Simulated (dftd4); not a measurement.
C₂H₄I, charge +1, singlet, at a GFN2-xTB geometry (a state made from the parent by changing its charge).

Here is a job for dftd4.
```
$ dftd4 mol.xyz --func b97d --charge 1 --json dftd4.json --noedisp --property

# file mol.xyz
7

C     -2.42900369     0.24866620     0.38758875
C     -1.14988099     0.83954199     0.18224181
I      0.58482485    -0.16816691    -0.09313251
H     -2.87247593     0.65057255     1.31520697
H     -3.13960746     0.64769703    -0.35705114
H     -2.44692986    -0.83977085     0.39232395
H     -1.06339554     1.92509834     0.16655971
```

**Question.** Predict the partial charges in atom order from D4 for b97d in dftd4.

**Answer.** C1 -0.12, C2 -0.06, I3 0.46, H4 0.18, H5 0.18, H6 0.18, H7 0.19

**Question.** Estimate the dispersion energy that D4 for b97d returns for this input.

**Answer.** -10.90 kcal/mol
